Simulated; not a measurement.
Cost and result up the ladder for ZrCp*Br3 (C10H15Br3Zr) (29 atoms). Charge 0, multiplicity 1. Geometry: PBE-D4/def2-SVP.

```xyz
29

Zr    0.371    1.556   -0.974
C    -1.386   -1.443   -1.894
C    -0.645   -0.732   -0.802
C     0.756   -0.870   -0.509
C     1.745   -1.661   -1.315
C     1.024   -0.176    0.721
C     2.322   -0.173    1.473
C    -0.208    0.406    1.180
C    -0.402    1.117    2.486
C    -1.237    0.070    0.234
C    -2.691    0.425    0.341
H    -1.726   -2.437   -1.531
H    -0.754   -1.609   -2.786
H    -2.281   -0.882   -2.223
H     2.778   -1.291   -1.172
H     1.519   -1.619   -2.398
H     1.725   -2.731   -1.016
H     2.469    0.763    2.046
H     2.341   -1.014    2.201
H     3.191   -0.289    0.799
H     0.492    1.702    2.778
H    -0.594    0.381    3.296
H    -1.258    1.816    2.453
H    -2.844    1.354    0.922
H    -3.255   -0.388    0.849
H    -3.153    0.571   -0.655
Br    2.848    2.029   -1.194
Br   -0.653    3.637    0.041
Br   -0.495    1.490   -3.350
```

The program on 2 threads of AMD EPYC 7R13 on a shared host and a share (18 GiB) of an NVIDIA H100 80GB HBM3. Times are rough, and most runs start from the orbitals of an earlier one. PBE0-D4/def2-TZVP serves as the yardstick here, not as an exact answer. Differences are given only for rows in sets of like size (and for xTB, whose basis is part of the method), since another set adds its own error. Binding counts from free atoms at the same level (Zr triplet, C triplet, H doublet, Br doublet; other spins of the atoms weren't run), without zero-point energy or a counterpoise term.

In the def2 sets Zr takes a core potential; there is no spin–orbit coupling. LC-ωPBE has ω = 0.4 bohr⁻¹. Correlated methods freeze 37 core orbitals; core or outer-core shells of Zr, Br are correlated, in sets that lack core-valence functions. Single mean-field runs in def2-TZVP are fitted with def2-universal-jkfit.

Correlated methods converge slowly with the basis.

```
            level  functions  wall time  binding energy per atom (eV)  difference from PBE0-D4/def2-TZVP (eV)
PBE0-D4/def2-TZVP        584      7.5 s                          4.54                                    0.00
 PBE0-D4/def2-SVP        342       10 s                          4.60                                       –
LC-ωPBE/def2-TZVP        584       12 s                          4.47                                   -0.07
    MP2/def2-TZVP        584       14 s                          4.48                                   -0.06
```
